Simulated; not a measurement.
Ra2+, 86 electrons, occupied as [Rn]. Calculated with a radial shooting solver on a logarithmic mesh with Libxc functionals: Dirac Kohn-Sham, LDA (Slater exchange, Perdew-Wang correlation), spin-unpolarised, spherical densities, finite nucleus; Fermi nuclear charge, rms radius 5.7211 fm.

Unscreened Slater integrals over Kohn-Sham orbitals (eV). Large and small components are both included. Empty in this configuration: 7s1/2.

integral,value
"F0(6p3/2,6p3/2)",11.493
"F2(6p3/2,6p3/2)",6.2850
"F0(6p3/2,6p1/2)",12.127
"G2(6p3/2,6p1/2)",6.3343
"F0(6p3/2,6s1/2)",12.708
"G1(6p3/2,6s1/2)",7.5641
"F0(6p3/2,5d5/2)",14.088
"F2(6p3/2,5d5/2)",4.5406
"G1(6p3/2,5d5/2)",1.3943
"G3(6p3/2,5d5/2)",1.3067
"F0(6p3/2,7s1/2)",7.5318
"G1(6p3/2,7s1/2)",1.0224
"F0(6p1/2,6p1/2)",12.933
"F0(6p1/2,6s1/2)",13.692
"G1(6p1/2,6s1/2)",9.3262
"F0(6p1/2,5d5/2)",15.589
"G3(6p1/2,5d5/2)",2.0121
"F0(6p1/2,7s1/2)",7.6704
"G1(6p1/2,7s1/2)",0.67445
"F0(6s1/2,6s1/2)",14.649
"F0(6s1/2,5d5/2)",17.226
"G2(6s1/2,5d5/2)",3.2937
"F0(6s1/2,7s1/2)",7.7996
"G0(6s1/2,7s1/2)",0.39807
"F0(5d5/2,5d5/2)",24.232
"F2(5d5/2,5d5/2)",12.815
"F4(5d5/2,5d5/2)",8.6798
"F0(5d5/2,7s1/2)",8.1803
"G2(5d5/2,7s1/2)",0.37695
"F0(7s1/2,7s1/2)",6.3057

The run behind this took 0.17 s of wall time on one thread (processor not recorded).
